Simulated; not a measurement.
Geometry (Å), basis def2-TZVPD:
```xyz
1

Os     0.00000     0.00000     0.00000
```

Output of a run of the program:

```
Functional definition: wB97M-V
integrals: 0.02 GiB planned
376 factors; their error is unknown
integrals: 0.06 GiB planned
70 factors; integrals over basis functions are off by at most 1.6e-4 eV
mean field: 0.23 GiB planned
mean field evaluation 1: about -2461.6632 eV, gradient 4.1e0 eV
mean field evaluation 2: about -2461.7275 eV, gradient 8.3e-1 eV
mean field evaluation 4: about -2461.7318 eV, gradient 6.1e-2 eV
mean field evaluation 8: about -2461.7361 eV, gradient 4.0e-2 eV
mean field evaluation 16: about -2461.7585 eV, gradient 7.9e-3 eV
mean field evaluation 32: about -2461.7602 eV, gradient 3.1e-2 eV
mean field evaluation 64: about -2461.7347 eV, gradient 4.1e-2 eV
mean field evaluation 96: about -2461.7585 eV, gradient 7.1e-6 eV
mean field evaluation 128: about -2461.5742 eV, gradient 1.2e0 eV
mean field -2461.75847078 eV, -90.4679551613 hartree, gradient 8.6e-6 eV, S^2 6.010170; 9 other end points of the search recorded, 0 dependent functions left out
reference -2461.75849912 eV, -90.4679562029 hartree; 10, 6 occupied and 33, 37 virtual orbitals, 376 factors
Total energy: -2461.75849912 eV, -90.4679562029 hartree
```

Problem. Write an input that produces this run.

Solution. One answer among several that fit: 
Input:
```yaml
crystal:
  periodic: [false, false, false]
  atoms:
    - {symbol: Os, position_ang: [0.00000000, 0.00000000, 0.00000000]}
basis:
  gaussian:
    orbitals: def2-TZVPD
hamiltonian:
  xc: {name: wB97M-V}
magnetization: {spin_polarized: true, initial_magnetization: 4}
scf: {lower_state_search: full}
```
